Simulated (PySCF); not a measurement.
# Fine-structure interval along the 5-electron series

Calculated with PySCF 2.14 and a two-component X2C-1e Hamiltonian (Gaussian nucleus, no Breit or QED terms), each ion in its own even-tempered basis scaled to its charge; GMP2 freezes nothing and drops the highest virtual spinors. Values in cm⁻¹.

```tsv
ion	configuration	GHF (screened spin-orbit)	GMP2 (screened spin-orbit)	GHF (bare spin-orbit)
Lr⁹⁸⁺	[He] 2s2 2p1	58679000	58648000	60225000
Rf⁹⁹⁺	[He] 2s2 2p1	61743000	61712000	63369000
Db¹⁰⁰⁺	[He] 2s2 2p1	64956000	64925000	66666000
```

Between Z = 103 and Z = 105 the GHF (bare spin-orbit) value grows as Z to the power 5.28.
